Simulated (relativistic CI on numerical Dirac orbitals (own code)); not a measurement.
# Radial parameters of No51+

Calculated at this level of theory: Dirac-Coulomb-Breit CI, KLI orbitals optimised for each configuration, a model potential for QED, unscaled Slater integrals (own radial code, finite nucleus).

Slater integrals F^k, G^k are unscaled and averaged over j, outside the closed core [Ar] 3d10 4p6 4d10; ζ comes from projecting the Hamiltonian with its Breit term on Σ l·s of the shell.

- 4s2.4f5: F^2(4f,4f) = 407710, F^4(4f,4f) = 267540, F^6(4f,4f) = 196250, ζ(4f) = 59186 cm⁻¹; <r>(4f) = 0.2612, <r^2>(4f) = 0.07745 (bohr units).
- 4s2.4f4.5s: F^2(4f,4f) = 410090, F^4(4f,4f) = 269200, F^6(4f,4f) = 197500, ζ(4f) = 59994, G^3(4f,5s) = 54102 cm⁻¹; <r>(4f) = 0.2599, <r^2>(4f) = 0.07666, <r>(5s) = 0.4616, <r^2>(5s) = 0.2383 (bohr units).
- 4s2.4f4.5p: F^2(4f,4f) = 410290, F^4(4f,4f) = 269340, F^6(4f,4f) = 197610, ζ(4f) = 60078, F^2(4f,5p) = 166590, G^2(4f,5p) = 46722, G^4(4f,5p) = 45619, ζ(5p) = 997580 cm⁻¹; <r>(4f) = 0.2598, <r^2>(4f) = 0.0766, <r>(5p) = 0.4925, <r^2>(5p) = 0.2727 (bohr units).

Averages of the first 8 configurations, taken without configuration mixing, which lowers the lowest level and can move excited configurations by several eV; other configurations of the list can lie among them:

```tsv
Configuration	Parity	States	Average energy above the lowest level (eV)
4s2.4f5	odd	2002	84.6
4s2.4f4.5s	even	2002	598.1
4s2.4f4.5p	odd	6006	815.3
4s2.4f3.5s2	odd	364	1129.3
4s.4f6	even	6006	1555.1
4s2.4f3.5s.5p	even	4368	1342.0
4s2.4f3.5p2	odd	5460	1564.0
4s2.4f4.6s	even	2002	1442.4
```

Time and hardware: the run behind this needed 2.1 s of wall time on one thread (processor not recorded).
